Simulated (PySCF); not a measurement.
Isomers of C10H10. The calculation used PBE0-D3(BJ)/def2-SVP geometry optimisation, gas phase in PySCF. Energies are electronic, without zero-point or thermal terms, for one conformer each. No frequencies were run at this level. Point groups hold within 0.08 Å.

Problem. Rank from lowest to highest electronic energy at this level (kcal/mol).
A. `[CH2:1]=[CH:2][C:3]1=[CH:4]/[CH:5]=[CH:6]\[CH:7]=[CH:8]/[CH:9]=[CH:10]\1` with C1–C2–C3–C4 177°, C3–C4–C5–C6 54°, C5–C6–C7–C8 -54°, C7–C8–C9–C10 57°, C2–C3–C10–C9 125°
B. 3-methylindene (`CC1=CCC2=CC=CC=C12`)
C. `[CH2:1]=[CH:2][C:3]1=[CH:4][CH:5]=[CH:6][CH:7]=[CH:8][C:9]1=[CH2:10]` with C1–C2–C3–C4 173°
D. `CC#CC1=CC=CC12CC2`

Solution. B (0.0), C (60.3), A (67.3), D (74.5).

As drawn, the lowest has an aromatic ring, which the highest lacks; the highest has a three-membered ring, a C≡C bond and a quaternary carbon, which the lowest lacks.

```
               SMILES      E (Eh)  E rel (kcal/mol)  dipole (D)  point group       A, B, C (MHz)
      CC1=CCc2ccccc21  -386.36743               0.0        0.64           Cs   2513, 1260, 848.0
    C=CC1=CC=CC=CC1=C  -386.27136              60.3        0.41           C1   2337, 1130, 852.6
C=CC1=C/C=C\C=C/C=C\1  -386.26016              67.3        0.29           C1   2399, 1070, 829.4
    CC#CC1=CC=CC12CC2  -386.24866              74.5        1.32            –  2460, 918.5, 708.3
```

Cost: 4 timed runs behind this (PBE0-D3(BJ)/def2-SVP geometry optimisation; inputs of 20 atoms) needed 1.7 to 4 min of wall time each, on one thread of Arm Neoverse N1 (where recorded). Some hosts were shared with other jobs.
